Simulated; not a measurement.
Values are calculated unless marked as measured or tabulated.
Xe I, 54 electrons, occupied as [Xe].

Level of theory: scalar-relativistic Kohn-Sham, PBE, spin-polarised, spherical densities, point nucleus (a radial shooting solver on a logarithmic mesh with Libxc functionals).

Energy parts (eV):
total: -202651.391
kinetic: 213115.654
electron-nucleus: -490497.497
Hartree: 79807.627
exchange-correlation: -5077.175

Orbitals (lengths in bohr, moments of r in powers of bohr; r(90%) holds 90 % of the orbital's charge):
[
 {"orbital": "1s", "occ.": "2", "eigenvalue (eV)": "-34373.43", "r(90%)": "0.0480", "<1/r>": "58.11"},
 {"orbital": "2s", "occ.": "2", "eigenvalue (eV)": "-5349.530", "r(90%)": "0.177", "<1/r>": "13.33"},
 {"orbital": "2p", "occ.": "6", "eigenvalue (eV)": "-4799.912", "r(90%)": "0.163", "<1/r>": "12.73"},
 {"orbital": "3s", "occ.": "2", "eigenvalue (eV)": "-1094.195", "r(90%)": "0.450", "<1/r>": "4.792"},
 {"orbital": "3p", "occ.": "6", "eigenvalue (eV)": "-916.7117", "r(90%)": "0.456", "<1/r>": "4.552"},
 {"orbital": "3d", "occ.": "10", "eigenvalue (eV)": "-653.6034", "r(90%)": "0.441", "<1/r>": "4.311"},
 {"orbital": "4s", "occ.": "2", "eigenvalue (eV)": "-197.4576", "r(90%)": "1.03", "<1/r>": "1.951"},
 {"orbital": "4p", "occ.": "6", "eigenvalue (eV)": "-141.2678", "r(90%)": "1.12", "<1/r>": "1.790"},
 {"orbital": "4d", "occ.": "10", "eigenvalue (eV)": "-59.3835", "r(90%)": "1.33", "<1/r>": "1.512"},
 {"orbital": "5s", "occ.": "2", "eigenvalue (eV)": "-19.7421", "r(90%)": "2.72", "<1/r>": "0.7028"},
 {"orbital": "5p", "occ.": "6", "eigenvalue (eV)": "-8.2345", "r(90%)": "3.48", "<1/r>": "0.5610"}
]

The highest occupied level is 5p at -8.235 eV. For comparison, the ionisation energy in NIST's Atomic Spectra Database is 12.130 eV (measured). In exact Kohn-Sham theory the highest level is minus the ionisation energy, but local and semilocal functionals leave it too shallow, through self-interaction and a potential that decays too fast; potentials with the right tail come closer. The density falls to 0.001 e/bohr^3 at r = 4.41 bohr.

Run time: the calculation behind this took 0.32 s of wall time on one thread (processor not recorded).
